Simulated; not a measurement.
The same path of CH$_{4}$BClS (8 atoms, charge 0, multiplicity 1) was run twice with different band settings. The coordinate that changes most is the dihedral H6–C2–B3–Cl4.

All numbers below come from an electronic-structure code, RKS r2SCAN-D4/6-31G*.

Relaxed end points:

```xyz
8
Properties=species:S:1:pos:R:3
S 0.159 1.285 -1.308
C -0.380 0.069 -0.050
B 0.848 -0.668 0.581
Cl 0.547 -1.903 1.798
H -1.069 1.733 -1.644
H -1.057 -0.678 -0.488
H -0.944 0.561 0.756
H 1.989 -0.456 0.299
```

```xyz
8
Properties=species:S:1:pos:R:3
S 0.111 1.220 -1.307
C -0.417 0.047 -0.011
B 0.729 -0.751 0.686
Cl 2.418 -0.558 0.273
H -1.127 1.659 -1.616
H -1.118 -0.699 -0.418
H -0.971 0.566 0.788
H 0.467 -1.539 1.548
```

Common settings: movable images 5; climbing image yes; spring 5.0 eV/Å²; start path IDPP; force threshold 0.05 eV/Å; end points relaxed.

| run | optimiser | iteration limit | largest step |
| --- | --- | --- | --- |
| 1 | quadratic models (default) | 57 | default |
| 2 | fire | 60 | 0.02 Å |

(1) What does each run give, and how far can it be trusted?

Answers

(1) Run 1: converged after 8 iterations, highest image 0.061 eV above the first end. A vibrational analysis at the climbing image gives one clearly imaginary mode, 153i cm⁻¹: a first-order saddle point.
Run 2: converged after 43 iterations, highest image 0.071 eV above the first end. The order of the stationary point at the top wasn't checked.

Wall time of the runs: r2SCAN-D4/6-31G* relaxation (2 runs, 8 atoms), 43 s to 1.7 min each; r2SCAN-D4/6-31G* vibrational analysis, 2.2 min; r2SCAN-D4/6-31G* path search (2 runs, 8 atoms), 3.3 to 16 min each. They ran on one thread of Arm Neoverse V1. The times give a sense of scale, and aren't a controlled comparison. The hosts were shared, so the times are rough. The program was a development build.
